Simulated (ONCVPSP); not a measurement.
What the settings do to the ONCV potential of plutonium

Base potential:

ONCVPSP 4.0.1 input, shortened (lines: element, Z, core and valence counts, functional; n l f; lmax; l rc ep ncon nbas qcut; lloc lpopt rc5 dvloc0; l nproj debl; icmod fcfact rcfact), PBE, scalar-relativistic:

```
  Pu 94.00   14    3        4      upf
    1    0    2.00
    2    0    2.00
    2    1    6.00
    3    0    2.00
    3    1    6.00
    3    2   10.00
    4    0    2.00
    4    1    6.00
    4    2   10.00
    4    3   14.00
    5    0    2.00
    5    1    6.00
    5    2   10.00
    6    0    2.00
    5    3    6.00
    6    1    6.00
    7    0    2.00
    3
    0    3.80    0.00    4    8    2.00
    1    1.75    0.00    4    7    5.10
    2    3.10    0.09    5    9    3.30
    3    1.20    0.00    4    7    8.40
    4    3    1.10    2.00
    0    1    0.40
    1    3    2.10
    2    2    0.70
    3    1    3.90
    1    0.50    0.00
```

In the d channel the program set the typed energies aside and used 0.050, 0.750 Ha.

All-electron outer shells of the reference configuration (PBE, scalar-relativistic, ld1.x):

```json
{"shell": "6p", "level (eV)": "-22.38", "outermost node (bohr)": "0.85", "outermost maximum (bohr)": "1.56"}
{"shell": "7s", "level (eV)": "-3.85", "outermost node (bohr)": "1.69", "outermost maximum (bohr)": "3.47"}
{"shell": "5f", "level (eV)": "-1.97", "outermost node (bohr)": "0.42", "outermost maximum (bohr)": "0.99"}
```

Cutoffs, loose and tight: the cutoffs (Ha) at which the residual kinetic energy of the hardest occupied pseudo-wave falls to 1 and 0.1 mHa per electron. They do not see the model core or the augmentation charge, which bear on the density cutoff. Test errors are all-electron minus pseudo excitation energies from the reference, over the configurations 5f6 6p6 7s1; 5f6 6p6 7s0; 5f5 6p6 7s0; 5f6 6p6 6d1 7s0. A dash means not determined; rows that change the core or the reference have their own tests. The largest error is taken over the tests solved by every variant that gives reliable tests at all: 5f6 6p6 6d1 7s0; 5f6 6p6 7s0; 5f6 6p6 7s1.

A true bound ghost makes a file unfit for plane-wave use even where its test errors are small: the radial tests pick states by their node count and pass the ghost by.

| change | outcome | cutoff, loose | cutoff, tight | bound ghosts | GHOST(+) flags above zero | largest test error (meV) |
| --- | --- | --- | --- | --- | --- | --- |
| base | generated, projector energies reset by the program | 131 Ha | 151 Ha | s | p, d | -52 |
| core correction polynomial model core, fcfact 0.7 | generated, projector energies reset by the program | 131 Ha | 151 Ha | s | p, d | -52 |
| d: qcut 4.4 | generated, projector energies reset by the program | 131 Ha | 151 Ha | s | p, d | -52 |
| functional PBEsol | generated, projector energies reset by the program | 131 Ha | 151 Ha | s | p, d | -56 |
| local potential polynomial inside 0.95 bohr (lpopt 5, dvloc0 2 Ha) | generated, projector energies reset by the program | 131 Ha | 151 Ha | s | p, d, f | -52 |

Question: What comes out with this change to the base: s: rc 4.08?

Answer: outcome: generated, projector energies reset by the program; cutoff, loose: 131 Ha; cutoff, tight: 151 Ha; bound ghosts: s; GHOST(+) flags above zero: p, d; largest test error (meV): -63.

Timing: 6 timed runs behind this took 4.9 to 5.3 s of wall time each (median 5.1 s), on one thread (processor not recorded).
